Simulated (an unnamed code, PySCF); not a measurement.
Species: C2H2Cl2, charge 0, singlet. C2H2Cl2 (SMILES Cl/C=C\Cl).
B3LYP-D3(BJ)/def2-TZVP minimum from the unnamed code:
```xyz
6

Cl     1.6740     0.3460    -0.0608
C      0.6009    -0.9985    -0.0230
C     -0.7203    -0.9160     0.0254
Cl    -1.6180     0.5515     0.0597
H      1.0911    -1.9607    -0.0419
H     -1.3262    -1.8099     0.0466
```
Charge 0, spin multiplicity 1.

Total energies in hartree (unnamed code). Radicals and triplets start from unrestricted determinants; spin-orbit coupling is neglected. Correlated methods leave the cores frozen. No relativity. For partners of very few electrons the exact lower level stands in for a higher one.

```tsv
species	HF/cc-pV(T+d)Z	CCSD(T)/cc-pV(T+d)Z	HF/cc-pV(Q+d)Z	CCSD(T)/cc-pV(Q+d)Z	CCSD(T)/cc-pV(D+d)Z	CCSDT(Q)/cc-pV(D+d)Z
1: C2H2Cl2 (SMILES Cl/C=C\Cl)	-995.93590	-996.71089	-995.94816	-996.78038	-996.48599	-996.48841
2: Cl (doublet)	-459.48556	-459.67356	-459.48916	-459.69449	-459.60403	-459.60445
3: C (triplet)	-37.69157	-37.78076	-37.69331	-37.78654	-37.76038	-37.76071
4: H (doublet)	-0.49981	-0.49981	-0.49995	-0.49995	-0.49928	-0.49928
```

Q: Work out the enthalpy of formation at 298 K (by atomisation, with ideal-gas terms from PySCF's Hessian at B3LYP-D3(BJ)/def2-TZVP and the atoms' measured values of the G2/97 table; no spin-orbit terms) in kcal/mol: take Hartree-Fock from cc-pV(Q+d)Z, extrapolate the CCSD(T) correlation energy as X^-3 (X = 3, 4), and add CCSDT(Q) - CCSD(T) in cc-pV(D+d)Z. The further terms named in the bracket sum to +0.82919 hartree. 1 hartree = 627.51 kcal/mol.

A: 
Species 1: correlation (64·(-0.83222) - 27·(-0.77499))/37 = -0.87398; step -0.00242; E1 = -995.94816 + (-0.87398) + (-0.00242) = -996.82456
Species 2: correlation (64·(-0.20533) - 27·(-0.18800))/37 = -0.21798; step -0.00042; E2 = -459.48916 + (-0.21798) + (-0.00042) = -459.70756
Species 3: correlation (64·(-0.09323) - 27·(-0.08919))/37 = -0.09618; step -0.00033; E3 = -37.69331 + (-0.09618) + (-0.00033) = -37.78982
Species 4: correlation (64·(0.00000) - 27·(0.00000))/37 = 0.00000; step +0.00000; E4 = -0.49995 + (0.00000) + (+0.00000) = -0.49995
+1·E1 -2·E2 -2·E3 -2·E4 +0.82919 = -0.00071 hartree = -0.4 kcal/mol. Measured: 1.1 kcal/mol, 4.6 kJ/mol (CRC Handbook, as tabulated in the package chemicals); atomic spin-orbit terms, which the calculations lack, would raise the computed values. The composite differs from it by -1.5 kcal/mol; core, relativistic and spin-orbit terms are not in it.
